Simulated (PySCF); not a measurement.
**Question.** What does the PBE0-D3(BJ)/def2-SVP structure of `BC1=CC/1=C/C` look like in three dimensions?

**Answer.** 
```
atom  x, y, z in Å
B1     1.9978   -0.9802   -0.4590
C2     1.3323    0.3504   -0.2114
C3     1.1420    1.6658   -0.1286
C4    -0.0148    0.9019    0.1053
C5    -1.2894    0.6494    0.3955
C6    -1.8956   -0.7175    0.4410
H7     1.7175   -1.5969   -1.4594
H8     2.7490   -1.4586    0.3563
H9     1.6047    2.6353   -0.3068
H10   -1.9286    1.5079    0.6294
H11   -2.6813   -0.8503   -0.3230
H12   -1.1353   -1.4951    0.2656
H13   -2.3668   -0.9253    1.4170
```

Any rigid rotation of these coordinates is as good. Atoms count from 1 in this order. The 6 heavy atoms lie in one plane (0.011 Å rms). The 5 C–C bonds span 1.331 Å (C4=C5, drawn double) to 1.496 Å (C5–C6, drawn single), a spread of 0.165 Å. The 3-membered ring C2–C3–C4 has internal angles of 54.7° to 65.9°. B1 (three-coordinate boron) is planar (angles 120.9°, 120.1° and 118.9°, sum 359.9°, 0.02 Å off the plane of its three neighbours).

Bonds between heavy atoms (Å): B1–C2 1.508, C2=C3 1.332, C3–C4 1.406, C4=C5 1.331, C5–C6 1.496, C2–C4 1.490.

Method used: PBE0-D3(BJ)/def2-SVP geometry optimisation, gas phase (PySCF 2.14.0).

Not checked by PBE0-D3(BJ)/def2-SVP frequencies. One conformer, not necessarily the lowest (H–B1–C2–C3 -103° and 80°).

The PBE0-D3(BJ)/def2-SVP geometry optimisation behind this (13 atoms in its input) took 64 s (wall time) on one thread of Arm Neoverse V1, with a peak memory of 0.51 GiB. The host was shared, so the time is rough.
